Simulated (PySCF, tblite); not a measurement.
Structures optimised with GFN2-xTB, isolated species. One conformer each, none proved a minimum here. Atom numbers follow the mapped SMILES.

Question: Order the C–C distances, shortest first.
A. C1–C2 in `[CH3:1][C:2](=[O:3])[P:4]([CH3:5])([CH3:6])=[S:7]` with C1–C2–P4–C5 172°
B. C7–C8 in `[CH3:1][O:2][C:3](=[O:4])[Si@@H:5]1[CH2:6][CH2:7][CH2:8][O:9]1` with C1–O2–C3–O4 1°, O2–C3–Si5–C6 -127°, C3–Si5–C6–C7 -138°, Si5–C6–C7–C8 35°, C6–C7–C8–O9 -37°, C7–C8–O9–Si5 19°
C. C4–C5 in `[CH2:1]=[CH:2][C:3]1=[CH:4][C@@H:5]([CH2:6][F:7])[C:8]1=[CH2:9]` with C1–C2–C3–C4 180°, C4–C5–C6–F7 -77°
D. C8–C9 in `[CH2:1]=[CH:2][C:3]1=[CH:4][C@@H:5]([F:6])[CH2:7][C:8]1=[CH2:9]` with C1–C2–C3–C4 -148°, C3–C4–C5–F6 -128°, C4–C5–C7–C8 13°, C5–C7–C8–C9 161°, C2–C3–C8–C7 -170°

Answer: D (1.327 Å), A (1.492 Å), C (1.512 Å), B (1.529 Å).

- 1.327 Å: drawn double, fully substituted alkene carbon to terminal =CH2 carbon
- 1.492 Å: drawn single, methyl carbon next to a carbonyl to carbonyl carbon
- 1.512 Å: drawn single, alkene CH carbon to allylic carbon, in a 4-membered ring
- 1.529 Å: drawn single, ring CH2 carbon to sp3 carbon bound to oxygen, in a 5-membered ring

Question: Order these C–C–C angles, narrowest first.
A. C6–C7–C8 in `[CH3:1][O:2][C:3](=[O:4])[Si@@H:5]1[CH2:6][CH2:7][CH2:8][O:9]1` with C1–O2–C3–O4 1°, O2–C3–Si5–C6 -127°, C3–Si5–C6–C7 -138°, Si5–C6–C7–C8 35°, C6–C7–C8–O9 -37°, C7–C8–O9–Si5 19°
B. C3–C5–C6 in `[CH3:1][CH2:2][C@@:3]1([F:4])[C@H:5]([CH3:6])[CH2:7][S@@:8]1=[O:9]` with C1–C2–C3–F4 64°, C2–C3–C5–C6 -98°, C3–C5–C7–S8 -21°, C5–C7–S8–O9 125°, C2–C3–S8–C7 -141°
C. C5–C8–C9 in `[CH2:1]=[CH:2][C:3]1=[CH:4][C@@H:5]([CH2:6][F:7])[C:8]1=[CH2:9]` with C1–C2–C3–C4 180°, C4–C5–C6–F7 -77°

Answer: A (107.1°), B (115.6°), C (132.5°).

All values are computed, not measured.
